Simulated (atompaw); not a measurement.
## Cutoff test, Co (Z = 27), PAW (atompaw)

- Element: Co
- Generator: atompaw 4.2.0.5
- Type: PAW
- Functional: PBE
- Relativity: non-relativistic
- Frozen core: [Ne] 3s2
- Valence charge: 15
- Reference configuration: 3p6 3d7 4s2 4p0
- Partial waves: 4s (bound): rc 2.25 bohr; 4s channel at 0.25 Ry: rc 2.25 bohr; 3p (bound): rc 1.25 bohr; 4p (bound, empty): rc 2.25 bohr; 3d (bound): rc 1.65 bohr; 3d channel at 1 Ry: rc 1.65 bohr; 4f channel at 0.4 Ry: rc 2.25 bohr
- Local potential: troulliermartins scheme with l = 4 at 0 Ry, radius 1.55 bohr
- Core correction: smooth core density matched at 1.55 bohr
- Augmentation charge: sinc compensation charge, radius 2.00 bohr; PAW radius 2.25 bohr; waves and projectors: custom polynom2 7 10 vanderbiltortho

The pseudo-atom Hamiltonian at the reference potential is diagonalised in spherical Bessel functions j_l(qr) that vanish at 20 bohr, with q² up to the cutoff. All-electron valence levels (Ry): 4s -0.3943, 3p -4.7849, 4p -0.0961, 3d -0.6255.

Problem. How do the lowest levels (Ry) of each channel move with the cutoff, and are there ghosts?

Solution.

| cutoff (Ry) | s #1 | s #2 | p #1 | p #2 | d #1 | f #1 | f #2 | Σ f·Δε (mRy) |
| --- | --- | --- | --- | --- | --- | --- | --- | --- |
| 8 | -0.3940 | 0.0036 | -1.9929 | -0.0944 | 0.0585 | 0.1114 | 0.2359 | 21536.7 |
| 25 | -22.7017 | -0.3943 | -4.7624 | -0.0960 | -0.6225 | 0.1114 | 0.2359 | 152.4 |
| 50 | -22.9780 | -0.3943 | -4.7745 | -0.0960 | -0.6242 | 0.1114 | 0.2359 | 67.6 |
| 100 | -23.0388 | -0.3943 | -4.7778 | -0.0960 | -0.6246 | 0.1114 | 0.2359 | 44.9 |
| 180 | -23.0389 | -0.3943 | -4.7797 | -0.0960 | -0.6251 | 0.1114 | 0.2359 | 29.8 |
| 400 | -23.0390 | -0.3943 | -4.7843 | -0.0960 | -0.6254 | 0.1114 | 0.2359 | 0.0 |

Result: ghost state, extra bound levels that the all-electron valence spectrum of the same l lacks: s at -313.5 eV (a true bound ghost makes a file unfit for plane-wave use); 10 mRy is reached at 260 Ry and 1 mRy at over 300 Ry.

Cost: the atompaw run behind this needed 1.1 s of wall time on one thread (processor not recorded).
